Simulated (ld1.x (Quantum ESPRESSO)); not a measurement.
## At (Z = 85): excitation energies, all-electron against TM

```json
{"Element": "At (Z = 85)", "Generator": "ld1.x (Quantum ESPRESSO) 7.5", "Type": "norm-conserving Troullier–Martins (Kleinman–Bylander form)", "Functional": "LDA (PZ)", "Relativity": "scalar-relativistic", "Frozen core": "[Xe] 4f14 5d10", "Valence charge": "7", "Reference configuration": "6s2 6p4.75 (charge +0.25)", "Partial waves": "6s (bound): rc 1.45 bohr; 6p (bound): rc 2.05 bohr", "Local potential": "the p channel", "Core correction": "a·sin(br)/r model core inside 0.75 bohr"}
```

Energies are relative to the spin-unpolarised reference configuration 6s2 6p4.75; without spin polarisation the order of configurations can differ from experiment. Spin-polarised rows fill each open shell by Hund’s rule, majority spin first.

| valence configuration | charge | ΔE all-electron (eV) | error AE − PS (meV) |
| --- | --- | --- | --- |
| 6s2 6p5 | 0 | -1.945 | +1.0 |
| 6s2 6p4 | +1 | 8.747 | -5.9 |
| 6s2 6p3 | +2 | 27.709 | -30 |
| 6s1 6p5 | +1 | 22.388 | -43 |
| 6s1 6p6 | 0 | 11.037 | -28 |
| 6s2 6p5.3 | -0.3 | -3.675 | +1.7 |
| 6s2 6p4.5 | +0.5 | 2.420 | -1.2 |
| 6s2 6p4.75 (spin-polarised) | +0.25 | -0.179 | +0.6 |
| 6s2 6p5 (spin-polarised) | 0 | -2.055 | +1.4 |

Levels in the configuration 6s2 6p5 (spin-polarised):

```tsv
level	all-electron (eV)	pseudo (eV)
6s up	-19.856	-19.857
6p up	-7.059	-7.059
6s down	-19.437	-19.433
6p down	-6.618	-6.617
```

The calculation behind this needed 2.3 s of wall time on one thread (processor not recorded).
